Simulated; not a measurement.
Reactions of `O[SiH]([SiH3])Cl`.

Calculated with an electronic-structure code (gas phase, PBE0-D4/def2-TZVP geometries, no zero-point term in ΔE). CCSD(T)/CBS adds triple-zeta CCSD(T) − MP2 to the extrapolated MP2 energy (def2 sets, frozen cores). This one scheme is used for every species. For Br, Ge, Se outer-core shells are correlated without core-valence functions, which leaves a few kJ/mol of doubt a bond. Scalar relativity is left out up to krypton. Each species was taken in one conformer, which may not be the lowest. Close contacts that the SMILES don't draw, and that count in the energies: Cl···B 2.17 Å in `C[SiH2]BCCl`.

```json
{"reaction": "`O[SiH]([SiH3])Cl` + `O=C1N[SiH]1F` → `O[Si](F)([SiH3])Cl` + `O=C1N[SiH2]1`", "MP2/CBS(def2) (kJ/mol)": "-9", "CCSD(T)/CBS(def2) (kJ/mol)": "-10"}
{"reaction": "`O[SiH]([SiH3])Cl` + CH₃OH → `CO[SiH](O)Cl` + SiH₄", "MP2/CBS(def2) (kJ/mol)": "-132", "CCSD(T)/CBS(def2) (kJ/mol)": "-126"}
{"reaction": "`O[SiH]([SiH3])Cl` + `COC(N)N` → `COC(N)[SiH3]` + `N[SiH](O)Cl`", "MP2/CBS(def2) (kJ/mol)": "-95", "CCSD(T)/CBS(def2) (kJ/mol)": "-85"}
{"reaction": "`O[SiH]([SiH3])Cl` + `[F][GeH]([F])[GeH3]` → `F[SiH]([SiH3])Cl` + `[OH][GeH]([F])[GeH3]`", "MP2/CBS(def2) (kJ/mol)": "-11", "CCSD(T)/CBS(def2) (kJ/mol)": "-10"}
{"reaction": "`O[SiH]([SiH3])Cl` + `C[SiH2]BCCl` → `O[SiH]([SiH3])CCl` + `C[SiH2]BCl`", "MP2/CBS(def2) (kJ/mol)": "32", "CCSD(T)/CBS(def2) (kJ/mol)": "26"}
{"reaction": "`O[SiH]([SiH3])Cl` + `Br[SiH]1CCO1` → `O[Si]([SiH3])(Cl)Br` + `C1C[SiH2]O1`", "MP2/CBS(def2) (kJ/mol)": "4", "CCSD(T)/CBS(def2) (kJ/mol)": "6"}
{"reaction": "`O[SiH]([SiH3])Cl` + `CNC` → `CN(C)[SiH]([SiH3])Cl` + H₂O", "MP2/CBS(def2) (kJ/mol)": "24", "CCSD(T)/CBS(def2) (kJ/mol)": "28"}
{"reaction": "`O[SiH]([SiH3])Cl` + `B[Se][SiH2]Cl` → `B[Se][SiH2][SiH3]` + `O[SiH](Cl)Cl`", "MP2/CBS(def2) (kJ/mol)": "-21", "CCSD(T)/CBS(def2) (kJ/mol)": "-21"}
{"reaction": "`O[SiH]([SiH3])Cl` + `BC(F)F` → `B[SiH]([SiH3])Cl` + `OC(F)F`", "MP2/CBS(def2) (kJ/mol)": "115", "CCSD(T)/CBS(def2) (kJ/mol)": "106"}
{"reaction": "`O[SiH]([SiH3])Cl` + `CC[SiH](O)O` → `O[SiH](O)C[SiH](O)Cl` + `C[SiH3]`", "MP2/CBS(def2) (kJ/mol)": "-108", "CCSD(T)/CBS(def2) (kJ/mol)": "-99"}
```

Largest T1 diagnostic: 0.018, for `O=C1N[SiH2]1`.

Wall times of runs on species here (3 to 16 atoms): PBE0-D4/def2-TZVP relaxation (31 runs), 0.8 s to 1.7 min each on 2 to 8 threads, plus one NVIDIA H100 GPU for 3 of the runs; PBE0-D4/def2-TZVP vibrational analysis (22 runs), 0.8 s to 9.1 min each on 2 to 8 threads, plus one NVIDIA H100 GPU for one of the runs. They ran on various AMD EPYC, Arm Neoverse and Intel Xeon processors (where recorded). Some hosts and some GPUs were shared, and the program was a development build.
